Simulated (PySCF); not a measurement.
## Computed vibrations of [Pr(NCS)4]−

[Pr(NCS)4]− (singlet in the valence; each metal's 4f electrons, 2 of them, lie in its core potential, out of spins and levels). PySCF 2.14.0, RKS PBE0, Pr lcecp-1-SVP with ECP48, N def2-SVP, C def2-SVP, S def2-SVP; non-relativistic Hamiltonian with scalar-relativistic core potentials where named; density fitting; no spin-orbit coupling. Central differences of gradients.

```xyz
13

Pr    0.0000    0.0000    0.0000
N     1.3583    1.3583    1.3583
C     2.0479    2.0479    2.0479
S     2.9701    2.9701    2.9701
N    -1.3583   -1.3583    1.3583
C    -2.0479   -2.0479    2.0479
S    -2.9701   -2.9701    2.9701
N     1.3583   -1.3583   -1.3583
C     2.0479   -2.0479   -2.0479
S     2.9701   -2.9701   -2.9701
N    -1.3583    1.3583   -1.3583
C    -2.0479    2.0479   -2.0479
S    -2.9701    2.9701   -2.9701
```

Run from Python with OMP_NUM_THREADS=4. Where DIIS fails, smearing, a level shift and second-order steps follow.
It took 8 min on 4 threads of Intel(R) Xeon(R) Processor @ 2.50GHz (Skylake/Cascade Lake), with other jobs on the host.

(1) What are the harmonic wavenumbers and infrared intensities?

(2) Is this a minimum?

An lcecp potential fixes the number of 4f electrons, so in runs with it no electron can move into or out of that shell.

Answers

(1) Modes are labelled in Td; negative numbers are unstable modes, those under 60 cm⁻¹ near the noise; a finer grid moves soft modes by up to 10 cm⁻¹.
```json
{"cm⁻¹": "19", "km/mol": "0.0", "symmetry": "e"}
{"cm⁻¹": "19", "km/mol": "0.0", "symmetry": "e"}
{"cm⁻¹": "25", "km/mol": "1.7", "symmetry": "t2"}
{"cm⁻¹": "25", "km/mol": "1.7", "symmetry": "t2"}
{"cm⁻¹": "25", "km/mol": "1.7", "symmetry": "t2"}
{"cm⁻¹": "78", "km/mol": "0.0", "symmetry": "t1"}
{"cm⁻¹": "78", "km/mol": "0.0", "symmetry": "t1"}
{"cm⁻¹": "78", "km/mol": "0.0", "symmetry": "t1"}
{"cm⁻¹": "123", "km/mol": "6.5", "symmetry": "t2"}
{"cm⁻¹": "123", "km/mol": "6.5", "symmetry": "t2"}
{"cm⁻¹": "123", "km/mol": "6.5", "symmetry": "t2"}
{"cm⁻¹": "125", "km/mol": "0.0", "symmetry": "e"}
{"cm⁻¹": "125", "km/mol": "0.0", "symmetry": "e"}
{"cm⁻¹": "223", "km/mol": "0.0", "symmetry": "a1"}
{"cm⁻¹": "249", "km/mol": "200.1", "symmetry": "t2"}
{"cm⁻¹": "249", "km/mol": "200.1", "symmetry": "t2"}
{"cm⁻¹": "249", "km/mol": "200.1", "symmetry": "t2"}
{"cm⁻¹": "521", "km/mol": "0.0", "symmetry": "t1"}
{"cm⁻¹": "521", "km/mol": "0.0", "symmetry": "t1"}
{"cm⁻¹": "521", "km/mol": "0.0", "symmetry": "t1"}
{"cm⁻¹": "523", "km/mol": "0.0", "symmetry": "e"}
{"cm⁻¹": "523", "km/mol": "0.0", "symmetry": "e"}
{"cm⁻¹": "524", "km/mol": "26.4", "symmetry": "t2"}
{"cm⁻¹": "524", "km/mol": "26.4", "symmetry": "t2"}
{"cm⁻¹": "524", "km/mol": "26.4", "symmetry": "t2"}
{"cm⁻¹": "931", "km/mol": "8.8", "symmetry": "t2"}
{"cm⁻¹": "931", "km/mol": "8.8", "symmetry": "t2"}
{"cm⁻¹": "931", "km/mol": "8.8", "symmetry": "t2"}
{"cm⁻¹": "932", "km/mol": "0.0", "symmetry": "a1"}
{"cm⁻¹": "2127", "km/mol": "2684.2", "symmetry": "t2"}
{"cm⁻¹": "2127", "km/mol": "2684.2", "symmetry": "t2"}
{"cm⁻¹": "2127", "km/mol": "2684.2", "symmetry": "t2"}
{"cm⁻¹": "2173", "km/mol": "0.0", "symmetry": "a1"}
```

(2) Yes, within the noise of the softest modes. Ideal gas at 298.15 K and 1 bar: S = 618.4 J/(mol K), Cp = 217.5 J/(mol K), H − H(0 K) = 46.9 kJ/mol (rigid rotor, harmonic modes, spin degeneracy alone, that of the 4f electrons in the core included; the modes under 60 cm⁻¹ make these uncertain).
